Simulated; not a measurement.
Ligand exchange: Cl2 + C2H10GeSi → SiH3Cl + C2H7ClGe

Gas-phase species: Cl2 (chlorine), singlet; C2H10GeSi `C[CH2][GeH2][SiH3]`, singlet; SiH3Cl (chlorosilane) `[SiH3]Cl`, singlet; C2H7ClGe `C[CH2][GeH2][Cl]`, singlet. The partners trade Cl for SiH3: Cl–Cl and Ge–SiH3 bonds give way to Cl–SiH3 and Ge–Cl.

Shapes, held fixed at every level: PBE0-D4/def2-TZVP. Flexible molecules stand in one conformer, not always the lowest. Programs: an electronic-structure code. Electronic energies: no zero-point or thermal term.

```
              level                   kind  ΔE (kJ/mol)  less CCSD(T)/def2-TZVPP
      HF/def2-TZVPP           Hartree–Fock       -371.0                    -39.1
B3LYP-D4/def2-TZVPP          global hybrid       -320.2                    +11.7
 PBE0-D4/def2-TZVPP          global hybrid       -319.4                    +12.5
  B2PLYP/def2-TZVPP          double hybrid       -334.2                     -2.3
     MP2/def2-TZVPP    perturbation theory       -351.9                    -20.0
    CCSD/def2-TZVPP  coupled cluster or CI       -336.7                     -4.8
 CCSD(T)/def2-TZVPP  coupled cluster or CI       -331.9                      0.0
```

The highest level, CCSD(T)/def2-TZVPP, gives ΔE = -331.9 kJ/mol; the levels span -371.0 to -319.4. The column of differences is taken from that level and isn't an error. No measured value is set beside it here. Relativity is left out for Ge. Outer-core shells of Ge are correlated, in sets that cover them unevenly.

Time and hardware: 19 timed runs behind this (inputs of 2 to 14 atoms) took 0.6 s to 2.5 min of wall time each (median 2.6 s), on 2 to 4 threads of AMD EPYC 7R13 (where recorded), plus one NVIDIA H100 GPU for 4 of the runs. Some hosts and some GPUs were shared with other jobs. The program was a development build.
